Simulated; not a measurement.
Final energies of [Al(Me)(OSiH3)]+ ([CH3][Al+][O][SiH3]) in kcal/mol relative to the state "singlet", each level at its own relaxed geometry (unnamed code in def2-TZVP; open shells unrestricted; singlets unrestricted at PBE, unrestricted at r2SCAN, unrestricted at B3LYP (VWN5), unrestricted at PBE0). A few starts can't show that the lowest structure is among them.

The multiplicity alone is fixed; the levels may sit in different spatial states of the open shells.

The structure taken as zero, at PBE0/def2-TZVP:

```xyz
10

Al    -0.4232     0.3205     0.5112
C     -1.5173     1.1473     1.8325
H     -2.2667     0.4331     2.1826
H     -2.0167     2.0171     1.3986
H     -0.8952     1.4650     2.6728
O      0.5044    -0.3807    -0.6091
Si     1.4757    -1.1158    -1.7822
H      0.6169    -1.3095    -2.9677
H      1.9312    -2.3940    -1.1997
H      2.5911    -0.1829    -2.0390
```
Charge +1, spin multiplicity 1.

Some of these ends are very flat (a mode under 20 cm⁻¹), so their symmetry is not resolved and earns no star.

```csv
state,ends at PBE0 as,PBE,r2SCAN,B3LYP (VWN5),PBE0
triplet,"bonds of the start, bent, 96° (Cs)",68.5,67.4,73.1,72.7
singlet,"bonds of the start, linear (C3)",0.0,0.0,0.0,0.0
```
